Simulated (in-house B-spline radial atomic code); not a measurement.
Radial electron density of the meitnerium ion Mt⁶⁴⁺, [Kr] 4d9. Method: scalar-relativistic (X2C) B97-1, spin-polarised, spherical fractional occupations, Fermi nucleus of rms radius 6.01962 fm. Calculated with an all-electron radial atomic-structure program (B-spline basis).

Caution: exact exchange at fractional occupations of open shells leaves self-interaction of up to several eV.

One-electron X2C: radii and densities carry no picture-change correction, so inner-shell <1/r> comes out high (for 1s by about 2 % at Z = 33, 5 % at 54, 10 % at 75, 30 % at 118) and <r> low.

Columns: r (bohr), 4πr²n(r) (electrons per bohr), bar.

```
0.000183    20.58 ####
 0.00022    25.21 #####
0.000263    30.39 ######
0.000315     36.4 #######
0.000377    43.28 ########
0.000451     51.1 ##########
 0.00054    60.04 ############
0.000647    70.14 ##############
0.000775    81.41 ################
0.000928     93.8 ##################
 0.00111    107.2 #####################
 0.00133    121.5 ########################
 0.00159    136.1 ###########################
 0.00191    151.1 #############################
 0.00228    164.8 ################################
 0.00273      177 ###################################
 0.00327    186.5 ####################################
 0.00392    192.2 #####################################
 0.00469    192.9 ######################################
 0.00561    188.3 #####################################
 0.00672    178.7 ###################################
 0.00805    165.9 ################################
 0.00964    152.9 ##############################
  0.0115    144.2 ############################
  0.0138    144.1 ############################
  0.0165    155.6 ##############################
  0.0198    178.1 ###################################
  0.0237    204.3 ########################################
  0.0284    223.7 ############################################
   0.034    225.6 ############################################
  0.0407    208.7 #########################################
  0.0487    185.1 ####################################
  0.0583    174.6 ##################################
  0.0698    187.6 #####################################
  0.0836    208.8 #########################################
     0.1      206 ########################################
    0.12    164.4 ################################
   0.143    113.9 ######################
   0.172    90.89 ##################
   0.206    98.91 ###################
   0.246    98.87 ###################
   0.295    69.98 ##############
   0.353    32.45 ######
   0.423    9.243 ##
   0.506    1.561 
   0.606   0.1393 
   0.725 0.006088 
   0.868 0.0001093
```

On this grid the curve has 4 maxima, near 0.00469, 0.034, 0.0836, 0.206 bohr.

The 4d up radial function P(r) = rR(r), positive near the nucleus:

```tsv
r (bohr)	P
0.00273	0.002612
0.00392	0.006384
0.00561	0.01544
0.00805	0.03713
0.0115	0.0862
0.0165	0.1939
0.0237	0.4083
0.034	0.7721
0.0487	1.236
0.0698	1.505
0.1	1.003
0.143	-0.528
0.206	-2.093
0.295	-2.019
0.423	-0.7935
0.606	-0.106
0.868	-0.0032
```

The run behind this took 0.34 s of wall time on one thread (processor not recorded).
